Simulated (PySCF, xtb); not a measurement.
C₃H₉FSi, SMILES C[Si@@H](CC)F. The values are those of a single conformer.

Harmonic wavenumbers (cm⁻¹) from GFN2-xTB (xtb) at its own minimum, in rising order: 48, 99, 137, 186, 198, 257, 298, 618, 643, 669, 733, 763, 801, 834, 844, 982, 1024, 1079, 1237, 1294, 1376, 1420, 1477, 1481, 1484, 1512, 1515, 2284, 2963, 2980, 3019, 3030, 3031, 3038, 3043, 3050.

Task: What does PBE0-D3(BJ)/def2-SVP in PySCF give at its own minimum? (Estimate from the structure and the level; the computed values follow.)

Result: 63, 144, 150, 188, 231, 277, 319, 605, 639, 711, 763, 776, 831, 889, 917, 981, 982, 1058, 1244, 1264, 1267, 1395, 1423, 1425, 1432, 1474, 1480, 2229, 3049, 3057, 3058, 3111, 3140, 3141, 3162, 3169. Paired by order, the mean absolute difference is 46 cm⁻¹ and the zero-point energies are 70.7 and 71.5 kcal/mol.
